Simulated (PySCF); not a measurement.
## Substituent effects on chemical shifts

Parent skeleton `[CH2:1]=[CH:2][CH2:3][CH3:4]`; one hydrogen on atom 1 is replaced by X. Hydrogens on one atom are averaged.

- GIAO PBE0/pcSseg-1 shieldings
- GFN2-xTB geometry
- run in PySCF 2.14
- relativity neglected, single conformer, rapidly exchanging positions averaged, isolated molecule

δ = σ(ref) − σ, references computed at the same level: 13C, 1H vs TMS.

Parent (X = H): C1 120.2, C2 150.2, C3 34.1, C4 17.4, H(C1) 5.29, H(C2) 6.15, H(C3) 2.13, H(C4) 1.06 ppm. Effects are Δδ = δ(X) − δ(H), positive for deshielding.

Task: Order these by the shift of C3, most shielded first.
A. X = NHCOCH3
B. X = SO3-
C. X = ethynyl

Result: A (-10.6 ppm), B (-6.6 ppm), C (-4.5 ppm).

Task: Order these by the shift of C1, most shielded first.
A. X = CCl3
B. X = SO3-
C. X = NHCOCH3
D. X = ethynyl

Result: D (-6.4 ppm), C (+8.5 ppm), A (+23.6 ppm), B (+29.2 ppm).

Time and hardware: 5 timed runs behind this (PBE0/pcSseg-1 NMR shielding; inputs of 12 to 19 atoms) took 5.2 to 50 s of wall time each (median 29 s), on one thread of various Arm Neoverse and Intel Xeon processors (where recorded). Some hosts were shared with other jobs.
